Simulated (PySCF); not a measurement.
Isomers of C8H11P, mass 138.060 u with the commonest isotopes. Method used: PBE0-D3(BJ)/def2-SVP geometry optimisation, gas phase (PySCF 2.14.0). One conformer each, none proved a minimum here; rigid rotors.

Task: Order these by rotational constant A, largest first.
A. `[CH3:1][C:2]1=[CH:3][P:4]1[C:5]1=[CH:6][CH2:7][CH2:8][CH2:9]1` with C3–P4–C5–C6 -159°, C2–C3–P4–C5 -95°, C5–C6–C7–C8 14°, C6–C7–C8–C9 -22°, C7–C8–C9–C5 22°
B. `[CH3:1][CH2:2][c:3]1[cH:4][p:5][cH:6][cH:7][c:8]1[CH3:9]` with C1–C2–C3–C4 -90°
C. `[CH2:1]=[CH:2][P:3]1[CH:4]=[CH:5][CH:6]([CH3:7])[CH:8]=[CH:9]1` with C1–C2–P3–C4 129°, C2–P3–C4–C5 120°, C4–C5–C6–C7 110°, C5–C6–C8–C9 16°, C2–P3–C9–C8 -120°

Result: C (3500 MHz), A (2838 MHz), B (2152 MHz).

Task: Order these by dipole moment, smallest first.
A. `[CH2:1]=[CH:2][P:3]1[CH:4]=[CH:5][CH:6]([CH3:7])[CH:8]=[CH:9]1` with C1–C2–P3–C4 129°, C2–P3–C4–C5 120°, C4–C5–C6–C7 110°, C5–C6–C8–C9 16°, C2–P3–C9–C8 -120°
B. `[CH:1]#[C:2][CH2:3][P:4]1[CH2:5][CH2:6][CH:7]=[C:8]1[CH3:9]` with C2–C3–P4–C5 -165°, C3–P4–C5–C6 82°, P4–C5–C6–C7 20°, C5–C6–C7–C8 -15°, C3–P4–C8–C7 -90°
C. `[CH3:1][C:2]1=[CH:3][P:4]1[C:5]1=[CH:6][CH2:7][CH2:8][CH2:9]1` with C3–P4–C5–C6 -159°, C2–C3–P4–C5 -95°, C5–C6–C7–C8 14°, C6–C7–C8–C9 -22°, C7–C8–C9–C5 22°
D. `[CH3:1][CH2:2][c:3]1[cH:4][p:5][cH:6][cH:7][c:8]1[CH3:9]` with C1–C2–C3–C4 -90°

Result: A (1.27 D), B (1.65 D), C (1.90 D), D (2.43 D).

Task: Order these by radius of gyration √(Σ m r²/M), largest first.
A. `[CH3:1][P:2]([CH3:3])[c:4]1[cH:5][cH:6][cH:7][cH:8][cH:9]1` with C1–P2–C4–C5 -76° (dimethylphenylphosphine)
B. `[CH3:1][CH2:2][c:3]1[cH:4][p:5][cH:6][cH:7][c:8]1[CH3:9]` with C1–C2–C3–C4 -90°
C. `[CH2:1]=[CH:2][P:3]1[CH:4]=[CH:5][CH:6]([CH3:7])[CH:8]=[CH:9]1` with C1–C2–P3–C4 129°, C2–P3–C4–C5 120°, C4–C5–C6–C7 110°, C5–C6–C8–C9 16°, C2–P3–C9–C8 -120°
D. `[CH:1]#[C:2][CH2:3][P:4]1[CH2:5][CH2:6][CH:7]=[C:8]1[CH3:9]` with C2–C3–P4–C5 -165°, C3–P4–C5–C6 82°, P4–C5–C6–C7 20°, C5–C6–C7–C8 -15°, C3–P4–C8–C7 -90°

Result: C (2.262 Å), A (2.237 Å), B (2.197 Å), D (2.153 Å).

```tsv
SMILES	point group	Ia (u·Å²)	Ib (u·Å²)	Ic (u·Å²)	κ	μa (D)	μb (D)	μc (D)
C=CP1C=CC(C)C=C1	Cs	144.40	600.66	667.86	-0.94	0.59	0.01	1.13
CC1=CP1C1=CCCC1	C1	178.05	589.37	671.32	-0.90	0.05	1.88	0.25
CP(C)c1ccccc1	C1	176.88	548.18	656.44	-0.85	0.07	0.49	1.12
CCc1cpccc1C	C1	234.86	454.44	642.91	-0.52	2.17	1.10	0.07
C#CCP1CCC=C1C	C1	238.48	460.20	580.75	-0.63	1.16	0.03	1.18
```

Timing: 5 timed runs behind this (PBE0-D3(BJ)/def2-SVP geometry optimisation; inputs of 20 atoms) took 81 s to 5.5 min of wall time each (median 2.7 min), on one thread of various AMD EPYC and Arm Neoverse processors (where recorded). Some hosts were shared with other jobs, which can slow a run.
